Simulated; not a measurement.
Cu12+, 17 electrons, occupied as [He] 2s2 2p5.5 3s2 3p5.5 (fractional occupations, a model configuration). Calculated with a radial shooting solver on a logarithmic mesh with Libxc functionals: scalar-relativistic Kohn-Sham, exchange-only LDA, spin-polarised, spherical densities, finite nucleus; open shells are filled with parallel spins first; Fermi nuclear charge, rms radius 3.8823 fm.

Local quantities along the radius. ELF = 1/(1 + alpha^2) is the electron localisation function; alpha = (tau - tau_W)/tau_unif compares the Pauli kinetic energy density with that of the uniform gas (summed over spins); -r V(r) is the screened charge that the Kohn-Sham potential of spin up presents (atomic units); s = |grad rho|/(2 (3 pi^2)^(1/3) rho^(4/3)) is the reduced gradient; 4 pi r^2 rho is in e/bohr. tau is taken from the large components.

r (bohr)	ELF	alpha	-r V(r)	s	4 pi r^2 rho
0.002422	1.000	0.01718	28.77	0.4866	1.218
0.00303	1.000	0.01764	28.70	0.4699	1.822
0.003791	1.000	0.01842	28.63	0.4587	2.701
0.004743	1.000	0.01962	28.54	0.4526	3.961
0.005934	1.000	0.02137	28.42	0.4514	5.727
0.007423	0.999	0.02392	28.27	0.4549	8.140
0.009287	0.999	0.02766	28.09	0.4636	11.32
0.01171	0.999	0.03354	27.85	0.4788	15.49
0.01465	0.998	0.04246	27.57	0.5005	20.26
0.01833	0.997	0.05711	27.23	0.5307	25.41
0.02293	0.993	0.08265	26.82	0.5713	30.29
0.02869	0.983	0.1305	26.32	0.6242	33.93
0.0359	0.951	0.2267	25.75	0.6884	35.38
0.04491	0.844	0.4298	25.08	0.7527	34.19
0.05618	0.589	0.8357	24.31	0.7767	31.11
0.07029	0.337	1.401	23.45	0.6830	28.26
0.08794	0.290	1.563	22.49	0.4671	28.26
0.11	0.454	1.096	21.45	0.3164	32.06
0.1376	0.699	0.6559	20.35	0.3337	37.08
0.1722	0.820	0.4684	19.21	0.4628	38.06
0.2154	0.797	0.5042	18.07	0.6677	31.64
0.2695	0.474	1.053	16.97	0.8935	20.86
0.3372	0.132	2.567	15.91	0.7350	13.41
0.4252	0.294	1.551	14.94	0.2465	13.32
0.532	0.784	0.5249	14.13	0.3405	15.49
0.6656	0.892	0.3480	13.46	0.6652	13.24
0.8327	0.849	0.4216	12.97	1.208	7.195
1.042	0.617	0.7875	12.62	2.342	2.314
1.303	0.163	2.267	12.35	5.292	0.4022
1.63	0.009	10.78	12.16	14.86	0.03338
2.04	0.000	93.81	12.06	55.36	0.001125

On this mesh the ELF has minima near r = 0.079, 0.34 bohr, which separate the shells, and maxima near 0.19 (0.83), 0.67 (0.89).

Cost: the run behind this took 0.11 s of wall time on one thread (processor not recorded).
